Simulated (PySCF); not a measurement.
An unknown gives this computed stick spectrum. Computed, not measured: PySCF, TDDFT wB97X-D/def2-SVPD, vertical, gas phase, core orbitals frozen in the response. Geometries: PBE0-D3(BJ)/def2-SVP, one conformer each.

| state | ν̃ (cm⁻¹) | f | main configurations (H = HOMO, L = LUMO) |
| --- | --- | --- | --- |
| S1 | 46740 | 0.0010 | H-1→L (59%), H-1→L+1 (28%) |
| S2 | 54820 | 0.227 | H→L (84%) |
| S3 | 58260 | 0.022 | H→L+1 (80%) |
| S4 | 61770 | 0.056 | H→L+2 (58%), H→L+3 (17%) |
| S5 | 63140 | 0.0093 | H-1→L+1 (29%), H-1→L+3 (14%), H-1→L (13%) |
| S6 | 63830 | 0.074 | H→L+3 (46%), H→L+2 (19%) |

Question: Which structure fits? All have the formula C5H9NO2.
A. `O=CN1CCOCC1`
B. `COC[C@@H](C#N)OC`
C. `O=[N+]([O-])C1CCCC1`

Answer: A. Its S1 lies at 5.79 eV; the nearest of the others has S1 at 4.35 eV. S1 is HOMO-1→LUMO (59%), HOMO-1→LUMO+1 (28%). Löwdin shares by element: HOMO nitrogen 31%, oxygen 30%, carbon 7% or more (atoms not listed hold the other 32%); LUMO carbon 32% or more, oxygen 15% or more, nitrogen 8% (atoms not listed hold the other 46%). At the same level the other candidates give, for their lowest levels:
- `COC[C@@H](C#N)OC`: 7.40 eV (f 0.004); 7.49 eV (f 0.014); 7.55 eV (f 0.002); 7.94 eV (f 0.012); 7.99 eV (f 0.012); HOMO -9.94, LUMO 1.98 eV
- `O=[N+]([O-])C1CCCC1`: 4.35 eV (f 0.000); 4.67 eV (f 0.000); 7.09 eV (f 0.158); 7.59 eV (f 0.007); 7.74 eV (f 0.019); HOMO -10.51, LUMO 0.04 eV

Run times: 3 timed runs behind this (TDDFT wB97X-D/def2-SVPD; inputs of 17 atoms) needed 48 s to 2.4 min of wall time each, on one thread of AMD EPYC 7B13 or Arm Neoverse V1 (where recorded). Some hosts were shared with other jobs, which can slow a run.
